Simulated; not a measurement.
Values are calculated unless marked as measured or tabulated.
Rg, 111 electrons, occupied as [Rn] 5f14 6d10 7s1 (a chosen configuration; the ground configuration is not known). Level of theory: scalar-relativistic Kohn-Sham, LDA (Slater exchange, Perdew-Wang correlation), spin-polarised, spherical densities, finite nucleus; open shells are filled with parallel spins first (spin-orbit coupling, left out, can overturn this in heavy ions); Fermi nuclear charge, rms radius 6.05 fm (estimated from 0.836 A^(1/3) + 0.57 fm) (a radial shooting solver on a logarithmic mesh with Libxc functionals).

Normalised radial functions P(r) = r R(r), r in bohr:

r,5f up
0.00115,0.0000
0.001571,0.0000
0.002146,0.0000
0.002932,0.0000
0.004005,0.0000
0.005471,0.0001
0.007475,0.0002
0.01021,0.0006
0.01395,0.0018
0.01906,0.0051
0.02604,0.0143
0.03557,0.0377
0.0486,0.0921
0.06639,0.2027
0.0907,0.3887
0.1239,0.6175
0.1693,0.7462
0.2313,0.5463
0.3159,-0.0839
0.4316,-0.8717
0.5897,-1.2954
0.8056,-1.1354
1.101,-0.6707
1.503,-0.2734
2.054,-0.0754
2.806,-0.0132
3.834,-0.0013
5.237,-0.0001
7.155,0.0000

5f up: eigenvalue -63.305 eV, 1 radial node at r = 0.305 bohr, <r> = 0.730 bohr, 90 % of the charge inside 1.10 bohr.

The run behind this took 0.48 s (wall time) on one thread (processor not recorded).
